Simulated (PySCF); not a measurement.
A side-by-side comparison of computed properties.

First species: C7H13FO2.
Structure used (GFN2-xTB), in Å, numbered top down from 1:
```xyz
23
C7H13FO2 angstrom
C      2.433   -1.178    0.583
O      1.080   -1.074    0.222
C      0.590    0.250    0.143
C      1.104    0.988   -1.098
C     -0.959    0.155    0.164
C     -1.489   -0.681   -1.000
C     -1.408   -0.456    1.502
C     -1.544    1.535    0.092
O     -2.375    1.976   -0.619
F     -1.008    2.357    1.053
H      2.623   -2.237    0.750
H      3.099   -0.816   -0.207
H      2.641   -0.622    1.506
H      0.911    0.806    1.040
H      2.163    1.213   -0.993
H      0.570    1.927   -1.226
H      0.965    0.375   -1.984
H     -2.561   -0.827   -0.895
H     -0.993   -1.646   -0.996
H     -1.308   -0.186   -1.949
H     -2.490   -0.560    1.526
H     -1.095    0.166    2.338
H     -0.953   -1.437    1.604
```

Second species: C₇H₁₄SSi.
InChI=1S/C7H14SSi/c1-2-8-7-5-9(7)6-3-4-6/h6-7,9H,2-5H2,1H3/t7-,9-/m0/s1

Levels: PBE0/pcSseg-1 for dipole moment, HOMO energy, LUMO energy and HOMO–LUMO gap; GFN2-xTB for rotational constant A and rotational constant C. Geometries: GFN2-xTB. All species are isolated and taken at one optimised geometry, non-relativistic unless stated. Electronic properties by PySCF.

The conformers computed, where there is a choice (atom-mapped SMILES and torsion angles):
- `[CH3:1][O:2][C@@H:3]([CH3:4])[C:5]([CH3:6])([CH3:7])[C:8](=[O:9])[F:10]`: C1–O2–C3–C4 74°, O2–C3–C5–C6 -59°, C3–C5–C8–O9 130°
- `[CH3:1][CH2:2][S:3][C@@H:4]1[CH2:5][Si@H:6]1[CH:7]1[CH2:8][CH2:9]1`: C1–C2–S3–C4 -75°, C2–S3–C4–C5 -68°, C5–Si6–C7–C8 -127°

| property | column X | column Y |
| --- | --- | --- |
| dipole moment | 3.25 D | 2.19 D |
| HOMO energy | -7.72 eV | -6.06 eV |
| LUMO energy | -0.34 eV | 0.26 eV |
| HOMO–LUMO gap | 7.38 eV | 6.32 eV |
| rotational constant A | 2.037 GHz | 3.518 GHz |
| rotational constant C | 0.867 GHz | 0.443 GHz |

Q: Which column belongs to which species?

A: Column X is the first species and column Y the second. The first has 23 atoms and 80 electrons, the second 23 and 86.

Q: How does each property change from the first species to the second?

A: dipole moment -1.06 D; HOMO energy +1.66 eV; LUMO energy +0.60 eV; HOMO–LUMO gap -1.06 eV; rotational constant A +1.481 GHz; rotational constant C -0.424 GHz.

On the first: The dipole equals about 10.9 × 10⁻³⁰ C·m (1 D = 3.33564 × 10⁻³⁰ C·m). A dipole of 3.25 D is allowed in C1, and pure rotational transitions are dipole-allowed.

On the second: The dipole matches unit charges of opposite sign 0.46 Å apart (1 e·Å = 4.8032 D). A dipole of 2.19 D is allowed in C1, and pure rotational transitions are dipole-allowed.

Timing: of two timed runs behind this (PBE0/pcSseg-1 NMR shielding; inputs of 23 atoms), the shorter took 50 s of wall time and the longer 52 s, on one thread of Arm Neoverse V1. The hosts were shared with other jobs.
